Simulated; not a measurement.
Calculated with an electronic-structure code (gas phase, PBE0-D4/def2-TZVP geometries, no zero-point term in ΔE). CCSD(T)/CBS is the MP2 limit (def2-TZVPP, def2-QZVPP) plus CCSD(T) − MP2 in def2-TZVPP, frozen cores. For Se outer-core shells are correlated without core-valence functions, which leaves a few kJ/mol of doubt a bond. Scalar relativity is left out up to krypton. One conformer a species, not always the lowest.

Consider the substitution at a C–Se bond: `C[Se][SiH2]S` + `CN[Si](O)(F)Cl` → `CN[Si](F)(Cl)OC` + `S[SiH2][SeH]`.

| level | ΔE (eV) |
| --- | --- |
| CCSD(T)/def2-TZVPP | 0.57 |
| HF/def2-QZVPP | 0.41 |
| MP2/def2-QZVPP | 0.66 |
| SCS-MP2/def2-QZVPP | 0.60 |

(1) What does CCSD(T)/CBS give? (Best estimate.)

Largest T1 diagnostic among the species: 0.010.

Answers

(1) The calculation gave: +0.59 eV. The listed levels differ from it by -0.02, -0.18, 0.07, 0.01 eV.

In def2-TZVPP, CCSD(T) changes the Hartree–Fock value by +0.15 eV (the triples alone add +0.03 eV) and MP2 changes it by +0.24 eV.

CCSD(T)/CBS has its own doubt, a few kJ/mol and more with outer-core shells, so smaller differences from it don't rank the levels.

Wall-clock times of runs on species here: CCSD(T)/def2-TZVPP single point (4 runs), 15 s to 4.9 min each. They ran on 2 to 4 threads of various AMD EPYC and Arm Neoverse processors, plus one NVIDIA H100 GPU for one of the runs. Shared hosts and GPUs; development build.
